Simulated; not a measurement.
# A rate constant, worked out

An elementary step of ZnH$_{4}$O$_{2}$, singlet (ZnH₂O ([OH][ZnH]) + H₂O → ZnH₂O₂ ([OH][Zn][OH]) + H₂; Zn–H, H–O broken or loosened, Zn–O, H–H formed or tightened). The start structure is the complex of the reactants, bound by 0.56 eV, and the electronic barrier above it is 1.497 eV by CCSD(T) at an estimated basis limit (MP2 extrapolated from triple and quadruple zeta, plus CCSD(T) − MP2 in triple zeta). Basis: def2-TZVPP and def2-QZVPP; cores frozen in the correlated methods. The 3s and 3p shells of Cu and Zn are frozen; filled d shells are correlated. Extrapolation: Hartree–Fock as exp(−7.88 √X), correlation as X^−2.97. Harmonic wavenumbers at PBE0-D4/def2-TZVP, in cm⁻¹:

Start: 184, 210, 232, 314, 423, 477, 490, 616, 695, 787, 1607, 1939, 3600, 3911, 3951.

Saddle: 1212i, 145, 179, 222, 408, 517, 668, 702, 757, 804, 1290, 1663, 1828, 3867, 3909.

Task: Work out the transition-state-theory rate constant at 800 K from these numbers alone (harmonic vibrations; rotation, path degeneracy and anharmonicity left out), and the Wigner tunnelling factor. Use 1 cm⁻¹ = 1.2398 × 10⁻⁴ eV and k_B = 8.617 × 10⁻⁵ eV/K.

Result: Zero-point energies, half the sums: start 19436/2 cm⁻¹ = 1.2049 eV; saddle, real modes only, 16959/2 cm⁻¹ = 1.0513 eV.
Barrier with zero-point energy: 1.497 + 1.0513 − 1.2049 = 1.3434 eV.
k_BT = 0.06894 eV, so the barrier is 19.49 k_BT.
Vibrational partition functions from the zero-point level, ln q = −Σ ln(1 − exp(−hν/k_BT)): start 7.164, saddle 6.479.
k = (k_BT/h) exp(ln q‡ − ln q) exp(−E0/k_BT), with log₁₀(k_BT/h in s⁻¹) = 13.22: log₁₀ k = 13.22 + (-0.685 − 19.49)/2.3026 = 4.46, so k ≈ 3 × 10^(4) s⁻¹.
Wigner factor: 1 + (hν‡/k_BT)²/24 = 1 + (2.18)²/24 = 1.20. A change of 1 kcal/mol (0.043 eV) in the barrier would change k by a factor of 1.9 at this temperature.

The T1 diagnostic stays at or below 0.017.

The step is the kind of ligand exchange by which a precursor binds to a hydroxyl group, or is hydrolysed, in atomic layer deposition of oxides.

Labels in which every atom is bracketed show which atoms are joined, not bond orders.

For scale, one of the runs: CCSD(T)/def2-TZVPP, 182 basis functions, launched by `dft run in.yaml --threads 4 --pin off --events-out ev --progress --plain --max-ram 9574MiB`. Hardware: 4 CPU threads of an Arm Neoverse V2, shared host. Wall time 31 s; peak host memory 1.9 GiB.
